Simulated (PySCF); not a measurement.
# Ionisation energy of At⁴⁸⁺ by level of theory

At⁴⁸⁺ [Kr] 4d1 (2D) → At⁴⁹⁺ [Kr] (1S), as a difference of total energies. All numbers are calculated (PySCF 2.14, scalar relativity by spin-free X2C-1e, in an even-tempered Gaussian basis (18 s from 5.9 bohr⁻², ratio 2.5; 14 p from 7.6 bohr⁻², ratio 2.5; 8 d from 7.6 bohr⁻², ratio 2.5; 4 f from 31 bohr⁻², ratio 2.7; 3 g from 47 bohr⁻², ratio 2.7)). The calculations carry no spin-orbit coupling.

```tsv
method	ionisation energy (eV)
UHF	2552.7
r2SCANh	2554.9
PBEsol	2555.6
```

Breit and QED terms and the two-electron picture change are absent.

The reference lies between the lowest fine-structure levels, while these numbers refer to the centres of the terms.

For comparison: 2576 ± 4 eV (theoretical estimate listed by NIST; NIST Atomic Spectra Database, ionization energies).
